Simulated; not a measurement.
The same group exchange along the group B, Al, Ga.

Computed with an electronic-structure code on PBE0-D4/def2-TZVP structures; ΔE is electronic, products minus reactants. CCSD(T)/CBS is the MP2 limit (def2-TZVPP, def2-QZVPP) plus CCSD(T) − MP2 in def2-TZVPP, frozen cores. This one scheme is used for every species. Functionals use def2-TZVPP. For Ga, Se outer-core shells are correlated without core-valence functions, which leaves a few kJ/mol of doubt a bond. Scalar relativity is left out up to krypton. Each species was taken in one conformer, which may not be the lowest.

```csv
reaction,CCSD(T)/CBS(def2) (eV)
`NB[SeH]` + `SCCS` → `B[SeH]` + `NC(S)CS`,?
`[NH2][AlH][SeH]` + `SCCS` → `[AlH2][SeH]` + `NC(S)CS`,1.72
`[NH2][GaH][SeH]` + `SCCS` → `[GaH2][SeH]` + `NC(S)CS`,1.23
```

Task: Fill in the missing values. (Best estimate.)

Result: Computed: `NB[SeH]` + `SCCS` → `B[SeH]` + `NC(S)CS`: +1.90 eV.

Largest T1 diagnostic: 0.013, for `B[SeH]`.

Wall times of runs on species here: CCSD(T)/def2-QZVPP single point (2 runs), 30 s to 3.2 min each. They ran on 2 threads of AMD EPYC 7R13 (where recorded), plus one NVIDIA H100 GPU for one of the runs. Some shared hosts and GPUs; development build.
